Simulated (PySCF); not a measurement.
## NMR parameters of C₃H₁₀B₄

C3H10B4, point group C1.

Geometry:
| atom | x (Å) | y (Å) | z (Å) |
| --- | --- | --- | --- |
| C1 | -1.033 | -0.670 | 0.234 |
| B2 | -1.285 | 0.459 | 1.227 |
| B3 | 0.744 | 0.858 | -0.574 |
| B4 | -0.049 | 1.662 | 0.799 |
| B5 | 0.406 | -0.004 | 0.941 |
| C6 | 0.019 | -0.484 | -0.704 |
| H7 | -1.403 | -1.687 | 0.409 |
| H8 | -1.935 | 0.435 | 2.234 |
| H9 | 1.790 | 1.177 | -1.068 |
| H10 | 0.307 | 2.633 | 1.404 |
| H11 | 1.173 | -0.546 | 1.684 |
| C12 | 0.568 | -1.633 | -1.498 |
| H13 | 0.386 | -2.603 | -1.011 |
| H14 | 1.646 | -1.520 | -1.676 |
| H15 | 0.077 | -1.655 | -2.484 |
| H16 | -1.391 | 1.662 | 0.672 |
| H17 | -0.050 | 1.916 | -0.529 |

GIAO calculations in PySCF on the PBE0-D3(BJ)/def2-SVP structure: isolated species, non-relativistic, equivalent atoms averaged; basis pcSseg-1.

Question: Give the isotropic shieldings (ppm) with KT2, PBE0.

Answer: 
```json
{"atoms": "C6", "environment": "carbon bonded to 2 C, 2 B", "KT2": "49.9", "PBE0": "42.4"}
{"atoms": "C1", "environment": "carbon bonded to C, 2 B, H", "KT2": "65.1", "PBE0": "57.8"}
{"atoms": "C12", "environment": "carbon bonded to C, 3 H", "KT2": "157.4", "PBE0": "158.9"}
{"atoms": "B4", "environment": "boron bonded to 3 B, 3 H", "KT2": "107.0", "PBE0": "105.3"}
{"atoms": "B2", "environment": "boron bonded to C, 2 B, 2 H", "KT2": "108.7", "PBE0": "106.8"}
{"atoms": "B3", "environment": "boron bonded to C, 2 B, 2 H", "KT2": "109.7", "PBE0": "107.6"}
{"atoms": "B5", "environment": "boron bonded to 2 C, 3 B, H", "KT2": "158.6", "PBE0": "158.4"}
{"atoms": "H7", "environment": "hydrogen on a carbon bonded to C, 2 B", "KT2": "25.26", "PBE0": "25.22"}
{"atoms": "H10", "environment": "hydrogen on a boron bonded to 3 B", "KT2": "27.41", "PBE0": "27.49"}
{"atoms": "H8", "environment": "hydrogen on a boron bonded to C, 2 B", "KT2": "27.43", "PBE0": "27.44"}
{"atoms": "H9", "environment": "hydrogen on a boron bonded to C, 2 B", "KT2": "27.55", "PBE0": "27.57"}
{"atoms": "H13/H14/H15", "environment": "hydrogen on a carbon bonded to C", "KT2": "28.88", "PBE0": "28.98"}
{"atoms": "H11", "environment": "hydrogen on a boron bonded to 2 C, 3 B", "KT2": "31.87", "PBE0": "32.00"}
{"atoms": "H16", "environment": "bridging hydrogen", "KT2": "33.34", "PBE0": "33.63"}
{"atoms": "H17", "environment": "bridging hydrogen", "KT2": "33.34", "PBE0": "33.62"}
{"atoms": "HOMO–LUMO gap (eV)", "environment": "–", "KT2": "5.30", "PBE0": "7.23"}
```

Question: And the chemical shifts, against references computed in the same way?

Answer: 
| atoms | nucleus, reference | KT2 | PBE0 |
| --- | --- | --- | --- |
| C6 | ¹³C, TMS | 133.3 | 142.0 |
| C1 | ¹³C, TMS | 118.1 | 126.6 |
| C12 | ¹³C, TMS | 25.8 | 25.5 |
| B4 | ¹¹B, BF3·OEt2 | -7.1 | -4.6 |
| B2 | ¹¹B, BF3·OEt2 | -8.8 | -6.1 |
| B3 | ¹¹B, BF3·OEt2 | -9.8 | -6.9 |
| B5 | ¹¹B, BF3·OEt2 | -58.7 | -57.7 |
| H7 | ¹H, TMS | 5.92 | 6.05 |
| H10 | ¹H, TMS | 3.77 | 3.78 |
| H8 | ¹H, TMS | 3.75 | 3.82 |
| H9 | ¹H, TMS | 3.63 | 3.69 |
| H13/H14/H15 | ¹H, TMS | 2.30 | 2.29 |
| H11 | ¹H, TMS | -0.69 | -0.73 |
| H16 | ¹H, TMS | -2.16 | -2.36 |
| H17 | ¹H, TMS | -2.16 | -2.35 |

Question: Which part of the shielding of C6 depends on the functional?

Answer: Diamagnetic: KT2 264, PBE0 264 ppm; paramagnetic: KT2 -214, PBE0 -222 ppm. The diamagnetic part, set mainly by inner electrons, hardly moves; the paramagnetic part goes with low-lying magnetically allowed excitations and carries the spread.

Question: What couplings does B3LYP/pcJ-1 (spin–dipole term only in couplings to heteroatoms) give?

Answer: ¹J(B5,H11) = 193.9, ¹J(B2,H8) = 172.1, ¹J(B4,H10) = 171.9, ¹J(B3,H9) = 169.4, ¹J(C1,H7) = 165.1, ¹J(C12,H13) = 134.5, ¹J(B3,H17) = 55.9, ¹J(C1,B2) = 55.4, ¹J(B2,H16) = 55.4, ¹J(B3,C6) = 55.0, ¹J(B4,H16) = 44.3, ¹J(B4,H17) = 43.3, ¹J(C6,C12) = 41.6, ¹J(C1,C6) = 33.1 Hz (averaged over equivalent pairs; isotopes ¹¹B, ¹H, ¹³C).

Wall-clock times with 17 atoms in the input: PBE0/pcSseg-1 NMR shielding, 26 s; KT2/pcSseg-1 NMR shielding, 29 s; B3LYP/pcJ-1 indirect spin-spin coupling, 68 s. They ran on one thread of Intel Xeon Platinum 8488C. This isn't a like-for-like benchmark. The hosts were shared, so the times are rough.
